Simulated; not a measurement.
Species: Br. Configuration: [Ar] 3d10 4s2 4p5. All-electron calculation, scalar-relativistic Kohn-Sham, LDA (Slater exchange, Perdew-Wang correlation), spin-polarised, spherical densities, finite nucleus; open shells are filled with parallel spins first; Fermi nuclear charge, rms radius 4.1629 fm. Program: a radial shooting solver on a logarithmic mesh with Libxc functionals.

Radial electron density D(r) = 4 pi r^2 rho(r):

r (bohr)  D(r) (e/bohr)    spin D(r)
0.002472          2.279  -0.00000826
0.002832          2.891   -0.0000101
0.003245          3.654   -0.0000121
0.003718          4.598   -0.0000142
0.004225          5.684   -0.0000160
0.004841          7.082   -0.0000172
0.005546          8.769   -0.0000166
0.006354          10.78   -0.0000127
0.00728           13.15  -0.00000262
0.00834           15.88    0.0000181
0.009555          18.98    0.0000567
0.01095           22.41     0.000125
0.01254           26.09     0.000239
0.01437           29.90     0.000428
0.01646           33.67     0.000729
0.01886           37.15      0.00120
0.02161           40.09      0.00192
0.02476           42.21      0.00301
0.02836           43.27      0.00458
0.03249           43.18      0.00683
0.03693           42.09      0.00970
0.04231           40.15       0.0137
0.04848           37.95       0.0188
0.05554           36.20       0.0249
0.06363           35.67       0.0315
0.0729            36.88       0.0380
0.08352           39.91       0.0431
0.09569           44.17       0.0452
0.1096            48.44       0.0428
0.1256            51.20       0.0348
0.1439            51.12       0.0221
0.1649            47.71      0.00767
0.1889            41.74     -0.00313
0.2164            35.08     -0.00375
0.2479            29.99       0.0106
0.284             28.10       0.0394
0.3228            29.32       0.0725
0.3698            32.32        0.101
0.4237            34.71        0.107
0.4855            34.45       0.0857
0.5562            30.88       0.0439
0.6372            24.86      0.00511
0.73              18.12     -0.00137
0.8364            12.31       0.0467
0.9582            8.319        0.153
1.098             6.162        0.297
1.258             5.249        0.443
1.441             4.852        0.550
1.651             4.438        0.588
1.891             3.795        0.550
2.167             2.964        0.456
2.483             2.099        0.335
2.822             1.383        0.224
3.233            0.8030        0.130
3.704            0.4174       0.0654
4.243            0.1923       0.0283
4.861           0.07747       0.0103
5.57            0.02683      0.00307
6.381          0.007834     0.000716
7.311          0.001887     0.000120

D(r) has 3 maxima, at r = 0.0300, 0.134, 0.448 bohr, and minima at 0.0621, 0.286 bohr, inside which lie 2.06, 11.05 electrons.

Time and hardware: the run behind this took 0.16 s of wall time on one thread (processor not recorded).
